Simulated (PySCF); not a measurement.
All of these have the formula C3H6Cl2OSi. Method: PySCF, TDDFT CAM-B3LYP/def2-SVPD, vertical, gas phase, core orbitals frozen in the response. Geometries: GFN2-xTB; one conformer of each isolated species. Triplets are in the Tamm–Dancoff approximation. 'Strongest' means the level of largest summed f among the lowest 8 singlets; it needn't be the same kind of state in each.

Task: Rank by computed lowest singlet excitation energy, lowest first.
A. `C=C(C)O[SiH](Cl)Cl`
B. `CC(Cl)(Cl)[SiH2]C=O`
C. `O=CC[SiH2]C(Cl)Cl`
D. `C=C[Si](Cl)(Cl)OC`

Result: B (3.21 eV), C (4.43 eV), D (6.63 eV), A (6.75 eV).

```json
{"SMILES": "CC(Cl)(Cl)[SiH2]C=O", "S1 (eV)": "3.21", "LUMO (eV)": "-0.85", "first f ≥ 0.01 (nm)": "184", "gap (eV)": "7.96", "f (strongest)": "0.05", "S1 mainly": "H→L (92%)"}
{"SMILES": "O=CC[SiH2]C(Cl)Cl", "S1 (eV)": "4.43", "LUMO (eV)": "-0.05", "first f ≥ 0.01 (nm)": "188", "gap (eV)": "9.43", "f (strongest)": "0.02", "S1 mainly": "H-1→L (71%)"}
{"SMILES": "C=C[Si](Cl)(Cl)OC", "S1 (eV)": "6.63", "LUMO (eV)": "0.20", "first f ≥ 0.01 (nm)": "172", "gap (eV)": "9.98", "f (strongest)": "0.41", "S1 mainly": "H-1→L (76%)"}
{"SMILES": "C=C(C)O[SiH](Cl)Cl", "S1 (eV)": "6.75", "LUMO (eV)": "0.99", "first f ≥ 0.01 (nm)": "184", "gap (eV)": "9.58", "f (strongest)": "0.17", "S1 mainly": "H→L+1 (82%)"}
```

H and L stand for HOMO and LUMO.

- `CC(Cl)(Cl)[SiH2]C=O`: Löwdin shares by element: HOMO oxygen 46%, carbon 20% or more, silicon 11%, hydrogen 10% or more; LUMO carbon 39% or more, oxygen 31%, silicon 14%, hydrogen 7% or more.
- `O=CC[SiH2]C(Cl)Cl`: Löwdin shares by element: HOMO chlorine 47%, carbon 16% or more, oxygen 12% (atoms not listed hold the other 25%); LUMO carbon 50% or more, oxygen 34%, hydrogen 6% or more.
- `C=C[Si](Cl)(Cl)OC`: Löwdin shares by element: HOMO carbon 73% or more, chlorine 15%; LUMO carbon 65% or more, silicon 9%, chlorine 6% or more (atoms not listed hold the other 20%).
- `C=C(C)O[SiH](Cl)Cl`: Löwdin shares by element: HOMO carbon 71%, oxygen 16%; LUMO chlorine 43%, silicon 19%, carbon 10% or more (atoms not listed hold the other 28%).

Cost: 4 timed runs behind this (TDDFT CAM-B3LYP/def2-SVPD; inputs of 13 atoms) took 51 to 86 s of wall time each, on one thread of Arm Neoverse N1 or Arm Neoverse V1. The hosts were shared with other jobs.
